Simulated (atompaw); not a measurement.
## Scattering properties, PAW (atompaw) potential for lutetium (Lu)

```json
{
 "Element": "lutetium (Lu)",
 "Generator": "atompaw 4.2.0.5",
 "Type": "PAW",
 "Functional": "PBE",
 "Relativity": "scalar-relativistic",
 "Frozen core": "[Kr] 4d10 5s2",
 "Valence charge": "23",
 "Reference configuration": "4f14 5p6 5d1.5 6s1.5 6p0",
 "Partial waves": "6s (bound): rc 3.00 bohr; 6s channel at 1.25 Ry: rc 3.00 bohr; 5p (bound): rc 2.10 bohr; 6p (bound, empty): rc 2.55 bohr; 5d (bound): rc 1.85 bohr; 5d channel at 2.35 Ry: rc 1.85 bohr; 4f (bound): rc 0.90 bohr; 4f channel at 4.1 Ry: rc 0.90 bohr",
 "Local potential": "troulliermartins scheme with l = 4 at 0 Ry, radius 2.75 bohr",
 "Core correction": "smooth core density matched at 2.80 bohr",
 "Augmentation charge": "besselshape compensation charge, radius 2.70 bohr; PAW radius 3.00 bohr; waves and projectors: custom rrkj vanderbiltortho"
}
```

The phase is arctan(r·u′/u) with u = r·R(r), unwrapped; energies in Ry, scanned from -4 to 5 Ry. A pole is an energy at which the radial function vanishes at the test radius. The pseudo phase is shifted by a multiple of π to meet the all-electron one at the reference energy, and phase errors are pseudo minus all-electron; the curves can meet again beyond the range given. Levels narrower than the energy grid can be missing from the lists of poles.

| channel | radius (bohr) | reference energy (Ry) | poles, all-electron | poles, pseudo | unbroken range about the reference energy with phases within 0.05 rad | phase error 1 Ry above the reference energy (rad) |
| --- | --- | --- | --- | --- | --- | --- |
| s | 3.01 | -0.33 | 1.57 | 1.57 | below 4.0 | -0.000 |
| p | 3.01 | -0.10 | -2.23, 2.87 | -2.23, 2.86 | below 5.0 | +0.000 |
| d | 3.01 | -0.11 | 0.47 | 0.47 | the whole range | +0.000 |
| f | 3.01 | -0.67 | -0.66, 3.23 | -0.66, 3.23 | the whole range | -0.001 |

Phases in the d channel:

| E (Ry) | all-electron | pseudo |
| --- | --- | --- |
| -4.00 | 1.403 | 1.403 |
| -3.52 | 1.391 | 1.391 |
| -3.04 | 1.377 | 1.377 |
| -2.56 | 1.358 | 1.358 |
| -2.08 | 1.332 | 1.332 |
| -1.60 | 1.292 | 1.292 |
| -1.12 | 1.221 | 1.221 |
| -0.64 | 1.032 | 1.032 |
| -0.16 | -0.324 | -0.324 |
| 0.32 | -1.486 | -1.486 |
| 0.80 | -1.686 | -1.686 |
| 1.28 | -1.819 | -1.819 |
| 1.76 | -2.018 | -2.018 |
| 2.24 | -2.602 | -2.602 |
| 2.72 | -3.905 | -3.905 |
| 3.20 | -4.378 | -4.378 |
| 3.68 | -4.537 | -4.537 |
| 4.16 | -4.617 | -4.617 |
| 4.64 | -4.668 | -4.668 |

Run time: the atompaw run behind this took 45 s on one thread (processor not recorded).
